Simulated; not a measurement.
Consider the cleavage of the Si–Si bond: `O[SiH2][SiH]([SiH3])S` + `CB(N)O` → `CB(N)O[SiH3]` + `O[SiH2][SiH2]S`.

Computed with an electronic-structure code on PBE0-D4/def2-TZVP structures; ΔE is electronic, products minus reactants. CCSD(T)/CBS adds triple-zeta CCSD(T) − MP2 to the extrapolated MP2 energy (def2 sets, frozen cores). This one scheme is used for every species. Functionals use def2-TZVPP. One conformer a species, not always the lowest.

Task: Is it downhill or uphill in electronic energy at CCSD(T)/CBS, and by how much? (Best estimate.)

Result: The calculation gave: Downhill: ΔE = -82.3 kJ/mol.

Task: What do these levels give: PBE0-D4, B2PLYP, r2SCAN, HF/def2-TZVPP, SCS-MP2/def2-QZVPP, HF/CBS(def2)? (Estimate.)

Result: The calculation gave: PBE0-D4 -65.4, B2PLYP -87.5, r2SCAN -78.1, HF/def2-TZVPP -107.7, SCS-MP2/def2-QZVPP -93.3, HF/CBS(def2) -110.3 kJ/mol.

Largest T1 diagnostic among the species: 0.013.

In def2-TZVPP, CCSD(T) changes the Hartree–Fock value by +25.2 kJ/mol (the triples alone add +3.3 kJ/mol) and MP2 changes it by +20.5 kJ/mol. From PBE to PBE0 (25 % exact exchange), in def2-TZVPP and without D4, ΔE moves by −6.1 kJ/mol.

Wall-clock times of runs on species here: CCSD(T)/def2-TZVPP single point (4 runs), 37 s to 16 min each. They ran on 2 to 4 threads of Arm Neoverse V1 or Arm Neoverse V2 (where recorded), plus one NVIDIA H100 GPU for one of the runs. Some shared hosts and GPUs; development build.
